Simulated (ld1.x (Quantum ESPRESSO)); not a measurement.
## Pseudopotential generation for europium (Eu): PAW, LDA (PZ), fully relativistic.

| Property | Result |
| --- | --- |
| Element | europium |
| Generator | ld1.x (Quantum ESPRESSO) 7.5 |
| Type | PAW |
| Functional | LDA (PZ) |
| Relativity | fully relativistic |
| Frozen core | [Xe] |
| Valence charge | 9 |
| Reference configuration | 4f7 5d0 6s1.5 6p0 (charge +0.5) |
| Partial waves | 6s (bound): rcut 2.75, rcutus 3.10 bohr; 6s channel at 0.2 Ry: rcut 2.75, rcutus 3.10 bohr; 6p (bound, empty): rcut 3.75, rcutus 4.20 bohr; 6p channel at 4.95 Ry: rcut 3.75, rcutus 4.20 bohr; 5d (bound, empty): rcut 1.95, rcutus 2.60 bohr; 5d channel at 0.05 Ry: rcut 1.95, rcutus 2.60 bohr; 4f (bound): rcut 1.45, rcutus 1.60 bohr; 4f channel at 1.9 Ry: rcut 1.45, rcutus 1.60 bohr |
| Local potential | all-electron potential smoothed inside 3.00 bohr (lloc = -1) |
| Core correction | Bessel-smoothed model core, default radius (core density twice the valence density) |
| Augmentation charge | PSQ, inside the norm-conserving radii |

Open shells are filled in proportion to 2j + 1 (rel_dist='average').

All-electron outer shells of the reference configuration (LDA (PZ), scalar-relativistic, ld1.x):

```json
{"shell": "5s", "level (eV)": "-47.80", "outermost node (bohr)": "0.67", "outermost maximum (bohr)": "1.23"}
{"shell": "5p", "level (eV)": "-26.88", "outermost node (bohr)": "0.72", "outermost maximum (bohr)": "1.41"}
{"shell": "6s", "level (eV)": "-6.20", "outermost node (bohr)": "1.66", "outermost maximum (bohr)": "3.43"}
{"shell": "4f", "level (eV)": "-5.90", "outermost node (bohr)": "–", "outermost maximum (bohr)": "0.59"}
{"shell": "5d", "level (eV)": "-4.42", "outermost node (bohr)": "0.82", "outermost maximum (bohr)": "2.13"}
{"shell": "6p", "level (eV)": "-3.28", "outermost node (bohr)": "2.00", "outermost maximum (bohr)": "4.51"}
```

Q: Is a potential produced?

A: No. ld1.x (Quantum ESPRESSO) 7.5 stopped with "find_q: problem finding q": no Bessel wave vectors were found for the pseudised augmentation function at its matching radius.

Timing: the run behind this lasted 0.24 s of wall time on one thread (processor not recorded).
